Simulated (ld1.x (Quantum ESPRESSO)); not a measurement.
# Cs: TM pseudisation with PBE, fully relativistic reference atom.

| Property | Result |
| --- | --- |
| Element | caesium |
| Generator | ld1.x (Quantum ESPRESSO) 7.5 |
| Type | norm-conserving Troullier–Martins (Kleinman–Bylander form) |
| Functional | PBE |
| Relativity | fully relativistic |
| Frozen core | [Kr] 4d10 5s2 |
| Valence charge | 7 |
| Reference configuration | 5p6 5d0 6s0 6p0 (charge +1) |
| Partial waves | 6s (bound, empty): rc 3.35 bohr; 5d (bound, empty): rc 2.95 bohr; 5p (bound): rc 3.55 bohr |
| Local potential | the p channel |
| Core correction | Bessel-smoothed model core, default radius (core density twice the valence density) |

Open shells are filled in proportion to 2j + 1 (rel_dist='average').

All-electron outer shells of the reference configuration (PBE, scalar-relativistic, ld1.x):

| shell | level (eV) | outermost node (bohr) | outermost maximum (bohr) |
| --- | --- | --- | --- |
| 5s | -31.94 | 0.82 | 1.54 |
| 5p | -18.67 | 0.89 | 1.79 |
| 6s | -5.64 | 2.08 | 4.18 |
| 5d | -4.40 | 1.05 | 2.80 |
| 6p | -3.42 | 2.52 | 5.23 |

Calculated quality:

| Property | Result |
| --- | --- |
| Cutoffs needed | 8 Ry and 10 Ry (the cutoffs (Ry, on a coarse ladder) from which the occupation-weighted sum of valence levels, in a spherical-Bessel basis at the reference potential, stays within 10 and 1 mRy of its value at 400 Ry) |
| Ghost test | ghost state, extra bound levels that the all-electron valence spectrum of the same l lacks: s at -15.1 eV; a true bound ghost makes a file unfit for plane-wave use (spherical-Bessel basis up to 400 Ry, 20 bohr box) |
| Configuration tests | 1 of 6 tests not solved or not reliable; not counted: 5p6 5d0 6s0 6p1 (solver errors, printed error -1.2 eV) |

Note: ghost state, extra bound levels that the all-electron valence spectrum of the same l lacks: s at -15.1 eV. A true bound ghost makes a file unfit for plane-wave use. The potential misses its own reference levels by up to 1.1 eV, so it is not fit for use.

Generation and tests took about 1.5 s on one core of a shared server CPU.
